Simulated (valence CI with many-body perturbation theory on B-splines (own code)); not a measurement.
Results of a calculation; reference values are marked as such.
**Basis-set convergence for Fm XXXVI**

Level of theory: relativistic CI+MBPT: five valence electrons over a frozen Dirac-Fock core [Kr] 4d10 4f14, a basis of 9 s, 9 p, 8 d, 6 f, 3 g, 1 h functions for each j, with the one-electron correlation potential Σ1, the two-electron term Σ2, the three-electron term Σ3, Breit, model QED; selected CI, second order for the rest, scaled by the run's own slope (own B-spline code, finite nucleus).

The last digits are not significant, and no measured levels were compared; by estimate large intervals hold to a few tenths of a per cent, small ones and those within an open d or f shell to about a per cent. The list stops below the first excitations out of the core.

The reference run has the lowest level (5s^2 5p1/2^2 5p3/2) J=3/2 and an ionisation energy of 1225.02 eV. Its largest variational space holds 20000 state functions.

Levels are named by their leading jj configuration (3d3/2^4 stands for four electrons in 3d with j = 3/2), which in mixed levels can hold well under half, so a name can repeat and another be missing.

Changed runs:
A. basis 6 s, 6 p, 5 d, 3 f, 1 g
B. basis 5 s, 5 p, 4 d, 2 f

Excitation energies of the reference run in cm⁻¹, and shifts in cm⁻¹:

| Level | Reference | A | B |
| --- | --- | --- | --- |
| (5s^2 5p1/2 5p3/2^2) J=3/2 | 951754 | -190 | -517 |
| (5s^2 5p1/2 5p3/2^2) J=5/2 | 982255 | -73 | -53 |
| (5s^2 5p1/2 5p3/2^2) J=1/2 | 1022240 | -0.6 | +205 |
| (5s^2 5p1/2^2 5d3/2) J=3/2 | 1047060 | +82 | +565 |
| (5s^2 5p1/2^2 5d5/2) J=5/2 | 1260490 | +113 | +752 |
| (5s 5p1/2^2 5p3/2^2) J=5/2 | 1634370 | -190 | -312 |
| (5s 5p1/2^2 5p3/2^2) J=1/2 | 1719770 | -43 | +190 |
| (5s 5p1/2^2 5p3/2^2) J=3/2 | 1727450 | -55 | +99 |
| Ionisation energy (eV) | 1225.02 | -0.05 | -0.16 |

Timing: 3 timed runs behind this needed 78 s to 2 min of wall time each, on one thread of Arm Neoverse V1. The hosts were shared with other jobs, which can slow a run.
